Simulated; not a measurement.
Gas-phase electronic energies from the program, PBE0-D4/def2-TZVP geometries. CCSD(T)/CBS is the MP2 limit (def2-TZVPP, def2-QZVPP) plus CCSD(T) − MP2 in def2-TZVPP, frozen cores. This one scheme is used for every species. DFT in def2-TZVPP. Elements past krypton have def2 core potentials. For In outer-core shells are correlated without core-valence functions, which leaves a few kJ/mol of doubt a bond. One conformer a species, not always the lowest.

`[NH2][InH][NH2]` + CH₃NH₂ → `N[CH2][InH][NH2]` + NH₃  (formal exchange of groups at the In–N bond)

`[NH2][InH][NH2]`:

Z-matrix (Å, degrees):
```
N
In 1 2.018
H 1 1.008 2 119.7
H 1 1.008 2 119.3 3 -139.7
N 2 2.018 1 112.7 3 158.4
H 2 1.703 1 123.6 3 -21.6
H 5 1.008 2 119.7 1 158.4
H 5 1.008 2 119.3 1 18.7
```

CH₃NH₂:

```xyz
7

C    -0.003   -0.051    0.566
N     0.190   -0.189   -0.868
H    -0.619    0.805    0.878
H     0.969    0.042    1.055
H    -0.470   -0.958    0.957
H     0.633    0.637   -1.249
H    -0.699   -0.287   -1.340
```

`N[CH2][InH][NH2]`:

Z-matrix (Å, degrees):
```
C
In 1 2.185
N 1 1.457 2 116.0
H 1 1.092 2 108.5 3 -123.0
H 1 1.092 2 108.5 3 123.0
N 2 2.024 1 108.8 3 0.1
H 2 1.720 1 138.1 3 -179.9
H 3 1.012 1 111.1 2 -59.3
H 3 1.012 1 111.1 2 59.2
H 6 1.007 2 124.7 1 0.0
H 6 1.006 2 124.6 1 -180.0
```

NH₃:

```xyz
4

N    -0.161    0.181    0.143
H     0.786    0.524    0.038
H    -0.103   -0.717    0.606
H    -0.521    0.013   -0.788
```

CCSD(T)/CBS gives +46.0 kJ/mol.

Q: Another level gave +46.6 kJ/mol. Which?
A. PBE/def2-TZVPP
B. CCSD/def2-TZVPP
C. r2SCAN/def2-TZVPP
D. HF/def2-TZVPP

A: B. CCSD/def2-TZVPP 46.6, r2SCAN 40.0, PBE 35.5, HF/def2-TZVPP 63.7 kJ/mol.

Largest T1 diagnostic among the species: 0.015.

From PBE to PBE0 (25 % exact exchange), in def2-TZVPP and without D4, ΔE moves by +6.1 kJ/mol. The D4 term adds −4.7 kJ/mol with B3LYP and −2.7 kJ/mol with PBE0; it sums over pairs of atoms, weighted by their polarisabilities, and B3LYP, whose exchange is more repulsive, gets the larger term. In def2-TZVPP, CCSD(T) changes the Hartree–Fock value by −19.8 kJ/mol (the triples alone add −2.7 kJ/mol) and MP2 changes it by −19.4 kJ/mol.

B3LYP here is the variant with VWN-RPA as its local correlation; programs differ in this.

CCSD(T)/CBS has its own doubt, a few kJ/mol and more with outer-core shells, so smaller differences from it don't rank the levels.

Wall-clock times of runs on species here (4 to 11 atoms): PBE0-D4/def2-TZVPP single point (4 runs), 0.46 to 2.7 s each on 2 to 4 threads; PBE0-D4/def2-TZVP relaxation (4 runs), 2.4 to 26 s each on 2 to 4 threads; MP2/def2-QZVPP single point (3 runs), 4.9 to 18 s each on 2 to 4 threads; CCSD(T)/def2-QZVPP single point, 10 s on 2 threads; PBE0-D4/def2-TZVP vibrational analysis (3 runs), 7.5 to 51 s each on 2 threads; CCSD(T)/def2-TZVPP single point (4 runs), 1.6 s to 2.6 min each on 2 to 4 threads. They ran on AMD EPYC 7R13 or Arm Neoverse V1 (where recorded). Some hosts were shared with other jobs. The program was a development build.
